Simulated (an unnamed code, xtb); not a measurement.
# CClLi2Si: which of two structures lies lower

We compare X, a doublet given by its coordinates, with Y, a doublet given by its coordinates. Both are isolated molecules in the gas phase, relaxed with PBE0-D3(BJ)/def2-SVP.

X (Å):

```xyz
5

C    -0.6958    1.7542   -1.8320
Cl   -2.5492    2.9866   -4.3184
Li   -1.1179    1.3804   -3.7546
Li    0.1157    1.5129   -0.1248
Si   -1.7800    3.0717   -2.0499
```

Close contacts (Å): C1–Li3 2.00, C1–Li4 1.91, C1–Si5 1.72, Cl2–Li3 2.22, Cl2–Si5 2.40, Li3–Si5 2.49.

Y (Å):

```xyz
5

C     1.0962    0.0918    0.5277
Cl   -1.2511   -0.3605   -1.9894
Li    0.3838    0.8916   -1.2368
Li   -0.4326   -1.1399   -0.1109
Si    2.2593    0.3071    1.7812
```

Close contacts (Å): C1–Li3 2.06, C1–Li4 2.06, C1–Si5 1.72, Cl2–Li3 2.19, Cl2–Li4 2.19, Li3–Li4 2.46.

**Question.** Which of the two would you expect CCSD(T)/def2-SVP electronic energies to favour?

**Answer.** Structure Y; the calculation gives E(Y) − E(X) = −1.029 eV.

The same difference at several levels:

```json
{"level": "PBE0-D3(BJ)/def2-SVP", "geometry": "PBE0-D3(BJ)/def2-SVP", "E(Y) − E(X) (eV)": "−0.783", "departure from the last row (eV)": "+0.247", "job, with rough time for the two": "optimisation, 3.1 min"}
{"level": "HF/def2-SVP", "geometry": "PBE0-D3(BJ)/def2-SVP", "E(Y) − E(X) (eV)": "−1.493", "departure from the last row (eV)": "−0.464", "job, with rough time for the two": "part of the CCSD(T) run"}
{"level": "MP2/def2-SVP", "geometry": "PBE0-D3(BJ)/def2-SVP", "E(Y) − E(X) (eV)": "−1.018", "departure from the last row (eV)": "+0.012", "job, with rough time for the two": "part of the CCSD(T) run"}
{"level": "CCSD(T)/def2-SVP", "geometry": "PBE0-D3(BJ)/def2-SVP", "E(Y) − E(X) (eV)": "−1.029", "departure from the last row (eV)": "", "job, with rough time for the two": "single point, 38 s"}
```

None of the levels shown reverses the order. The largest departure from CCSD(T)/def2-SVP is that of HF/def2-SVP, 0.464 eV. Levels run at GFN2-xTB geometries aren't shown.

With harmonic frequencies from PBE0-D3(BJ)/def2-SVP (ideal gas, rigid rotor, one conformer each, 298.15 K, 1 atm): on the last row, ΔE + ΔZPE = −1.028 eV. A mode under 50 cm⁻¹ makes harmonic enthalpies and free energies unreliable, so none is given.

The T1 diagnostic of structure X is large, so the coupled-cluster value is less sure. Open shells are spin-unrestricted, with notable spin contamination under HF/def2-SVP, MP2/def2-SVP, CCSD(T)/def2-SVP. The correlated steps freeze 11 core orbitals; the last core shell of Li is correlated, in a basis made for valence electrons. Programs: unnamed code; the last row on 1 thread of Intel(R) Xeon(R) Platinum 8259CL CPU @ 2.50GHz (Skylake/Cascade Lake) on a shared host.

Run times: on one thread of Intel Xeon Platinum 8259CL (Skylake/Cascade Lake). The machines were shared, so the times are rough. The unnamed code was a development build.
